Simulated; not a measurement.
The plutonium ion Pu48+, configuration [Kr] 4d10.

Calculated with a radial shooting solver on a logarithmic mesh with Libxc functionals: scalar-relativistic Kohn-Sham, PBE, spin-unpolarised, spherical densities, point nucleus.

Energy parts (eV):
part                       energy
total                  -762932.72
kinetic                 914875.33
electron-nucleus      -1833423.76
Hartree                 166407.99
exchange-correlation    -10792.28

Orbitals (lengths in bohr, moments of r in powers of bohr; r(max) is where P^2 peaks):
orbital	occ.	eigenvalue (eV)	r(max)	<r^4>
1s	2	-124678.1	0.007795	1.737e-07
2s	2	-25345.05	0.04666	0.00002355
2p	6	-21273.49	0.04016	0.00002199
3s	2	-8107.686	0.1320	0.0008038
3p	6	-6978.532	0.1352	0.0009632
3d	10	-6051.068	0.1106	0.0007335
4s	2	-3533.923	0.2844	0.01275
4p	6	-3132.720	0.3011	0.01634
4d	10	-2767.538	0.2975	0.01737

The highest occupied level is 4d at -2767.5 eV. For comparison, the ionisation energy in NIST's Atomic Spectra Database is 2774 eV (theoretical). In exact Kohn-Sham theory the highest level is minus the ionisation energy; the functional's error, spin-orbit coupling or QED terms that a run lacks, the filling of open shells and the uncertainty of a tabulated value can all part the two. The density falls to 0.001 e/bohr^3 at r = 0.88 bohr. Summed over all electrons, <r^2> = 2.355 bohr^2, which gives a Langevin (diamagnetic) susceptibility term of -1.87 x 10^-6 cm^3/mol.

Beside tabulated values, note that scalar-relativistic runs lack spin-orbit coupling.

Cost: the run behind this took 0.12 s of wall time on one thread (processor not recorded).
